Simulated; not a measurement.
Consider the homolysis of the Al–Cl bond: `C[O][Al]([CH3])[Cl]` → `C[O][Al][CH3]`• + Cl•.

Calculated with an electronic-structure code (gas phase, PBE0-D4/def2-TZVP geometries, no zero-point term in ΔE). CBS: MP2 limit from def2 TZ/QZ plus the TZ coupled-cluster correction, frozen cores. This one scheme is used for every species, atoms too. Functionals use def2-TZVPP. B3LYP here is the variant with VWN-RPA as its local correlation; programs differ in this. HSE06 is defined as in plane-wave codes. No spin–orbit coupling; open shells (•) take unrestricted orbitals. Spin–orbit coupling would lower the free atoms: a little for Cl. Each species was taken in one conformer, which may not be the lowest.

```tsv
level	ΔE (kJ/mol)
PBE-QIDH	517.4
B3LYP	494.5
HSE06	505.0
LC-ωPBE	504.7
```

What does CCSD(T)/CBS give? (Estimate.)

The program gave: +525.4 kJ/mol. The listed levels differ from it by -8.0, -30.9, -20.4, -20.7 kJ/mol.

What do rigid-rotor, harmonic-oscillator terms from PBE0-D4/def2-TZVP frequencies (298.15 K, 1 bar) make of the CCSD(T)/CBS value? (Best estimate.)

Computed: ΔZPE = -7.8 kJ/mol, ΔH = +520.4 kJ/mol, ΔS = 139 J/(mol·K), ΔG = +479.0 kJ/mol. Open shells count their whole term as degenerate. Modes under 50 cm⁻¹ make the entropy rough.

Largest T1 diagnostic among the species: 0.014.

From r2SCAN to r2SCAN0 (25 % exact exchange), in def2-TZVPP and without D4, ΔE moves by −4.6 kJ/mol: exact exchange takes away binding that semilocal exchange gives to molecules. Leaving LDA and LC-ωPBE aside and taking each functional with its dispersion term where it has one, the values, not all of them listed here, spread over 40.4 kJ/mol, from revPBE-D4 to ωB97M-V. LDA lies +57.9 kJ/mol from PBE without D4, its usual overbinding. At CCSD(T), def2-SVP lies −35.4 kJ/mol from the extrapolated value and def2-TZVPP −16.9 kJ/mol: correlation converges slowly with the basis, and small sets miss more of it in the bonded molecule than in its fragments.

CCSD(T)/CBS has its own doubt, a few kJ/mol and more with outer-core shells, so smaller differences from it don't rank the levels.

Wall times of runs on species here (10 to 11 atoms): revPBE-D4/def2-TZVPP single point (2 runs), 2.5 to 3.6 s each; PBE0-D4/def2-TZVPP single point (2 runs), 3.3 to 5.5 s each; CCSD(T)/def2-SVP single point (2 runs), 7 to 7.5 s each; B97M-V/def2-TZVPP single point (2 runs), 11 to 17 s each; PBE0-D4/def2-TZVP relaxation (2 runs), 98 s to 3 min each; CCSD(T)/def2-TZVPP single point (2 runs), 3.5 to 4.2 min each. They ran on 4 threads of Arm Neoverse N1 (where recorded). Some hosts were shared, so the times are rough. The program was a development build.
